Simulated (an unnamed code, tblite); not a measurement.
Series BH2X: vertical triplet (eV) at several levels, gas phase, relaxed structures; the unnamed code, xTB through tblite. Core potentials for I in the def2 sets, no spin–orbit coupling. xTB has no spin-polarisation term. A dash marks a value that wasn't run or was left out as unsound. The structures are stationary points that may keep the symmetry of their start. Remarks come from the PBE and PBE0 runs and from stability tests at other levels; not every state was tested. HOMO above LUMO (over both spins in singlets and doublets, within one spin in higher multiplets; at PBE or PBE0), or a gap under 0.15 eV within one spin, warns that the state may not be the lowest or that an electron is smeared out.

```csv
species,state,geometry,GFN2-xTB,PBE-D4/def2-TZVP,r2SCAN-D4/def2-TZVP,PBE0-D4/def2-TZVP,remarks
BH2I,singlet,PBE-D4/def2-TZVP,4.17,3.44,3.45,3.63,–
BH2Br,singlet,r2SCAN-D4/def2-TZVP,4.29,3.94,4.00,4.19,–
BH2Cl,singlet,PBE0-D4/def2-TZVP,4.39,4.24,4.30,4.53,–
BH2F,singlet,PBE-D4/def2-TZVP,5.19,5.08,5.17,5.40,–
BH2(CN) (CH2BN),singlet,PBE0-D4/def2-TZVP,3.32,3.80,3.81,4.07,–
BH2(OH) (BOH3),singlet,r2SCAN-D4/def2-TZVP,6.03,5.55,5.63,5.84,–
BH2(NH2) (BNH4),singlet,PBE-D4/def2-TZVP,6.33,6.00,6.01,6.17,gap within one spin near zero at PBE or PBE0 (triplet)
BH2(NCS) (CH2BNS),singlet,B3LYP-D4/def2-TZVP,3.05,2.97,3.01,3.18,–
BH2(CCH) (C2H3B),singlet,PBE0-D4/def2-TZVP,3.69,3.32,3.28,3.50,–
BH2(NCO) (CH2BNO),singlet,PBE-D4/def2-TZVP,3.98,3.89,3.96,4.23,–
BH2Me (CH5B),singlet,r2SCAN-D4/def2-TZVP,5.01,4.91,4.98,5.18,–
BH2(CF3) (CH2BF3),singlet,PBE-D4/def2-SVP,4.29,–,4.61,4.95,"gap within one spin near zero at PBE or PBE0 (triplet), HOMO above LUMO (triplet)"
BH2(SiH3) (SiBH5),singlet,B3LYP-D4/def2-TZVP,2.81,3.20,3.15,3.31,–
BH2(SMe) (CH5BS),singlet,PBE0-D4/def2-TZVP,4.88,4.45,4.35,4.44,–
```

**Question.** Estimate the column for GFN1-xTB.

**Answer.** BH2I 4.06; BH2Br 4.24; BH2Cl 4.77; BH2F 5.64; BH2(CN) (CH2BN) 3.82; BH2(OH) (BOH3) 6.35; BH2(NH2) (BNH4) 6.39; BH2(NCS) (CH2BNS) 3.15; BH2(CCH) (C2H3B) 3.76; BH2(NCO) (CH2BNO) 4.16; BH2Me (CH5B) 5.16; BH2(CF3) (CH2BF3) 4.63; BH2(SiH3) (SiBH5) 2.71; BH2(SMe) (CH5BS) 5.40.

Over the 13 species that have every level, the mean is 4.59 at GFN1-xTB, 4.39 at GFN2-xTB, 4.21 at PBE-D4/def2-TZVP, 4.24 at r2SCAN-D4/def2-TZVP, 4.44 at PBE0-D4/def2-TZVP.

Timing: runs behind this (inputs of 4 to 8 atoms) on various Arm Neoverse and Intel Xeon processors. Among them: r2SCAN-D4/def2-TZVP single point in the unnamed code (42 runs, 4 to 8 atoms), 0.45 to 4.3 s each on 4 threads; PBE0-D4/def2-TZVP relaxation in the unnamed code (4 runs, 4 to 8 atoms), 1.6 to 15 s each on 4 threads; PBE-D4/def2-SVP relaxation in the unnamed code (7 atoms), 4.8 s on 4 threads. The times give a sense of scale, and aren't a controlled comparison. The hosts were shared with other jobs. The unnamed code was a development build.
